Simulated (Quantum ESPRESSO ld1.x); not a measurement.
Values are calculated unless marked as measured or tabulated.
These are the eigenvalues of the occupied orbitals of an atom or ion with whole-number occupations (hartree). Level of theory: scalar-relativistic Kohn-Sham, LDA (Slater exchange, Perdew-Wang correlation), spin-polarised, spherical densities, point nucleus (ld1.x of Quantum ESPRESSO 7.5).

1s up: -3442.55
1s down: -3442.54
2s up: -634.889
2s down: -634.882
2p up: -544.088
2p down: -544.079
3s up: -166.174
3s down: -166.152
3p up: -140.325
3p down: -140.303
3d up: -114.811
3d down: -114.792
4s up: -50.6539
4s down: -50.6307
4p up: -42.1444
4p down: -42.1200
4d up: -32.5627
4d down: -32.5341
4f up: -22.0170
4f down: -21.9794
5s up: -20.8736
5s down: -20.7194
5p up: -18.0474
5f up: -11.1251

Which element is it, and in what charge state? The configuration may be excited. Open shells, if any, are filled with parallel spins first.

Answer. Z = 84, polonium, charge +19: Po19+ in [Kr] 4d10 4f14 5s2 5p1 5f2. The list shows which subshells hold electrons but not how many an open one holds; the 1s level, -3442.5 hartree, gives Z - s = 83.0 by -(Z - s)^2/2, which with screening and relativity narrows Z to a few neighbours, and the depths of the outer levels then fix element, charge and occupations together.

Cost: the run behind this took 0.78 s on one thread of Intel Xeon at 2.6 GHz. The host was shared with other jobs.
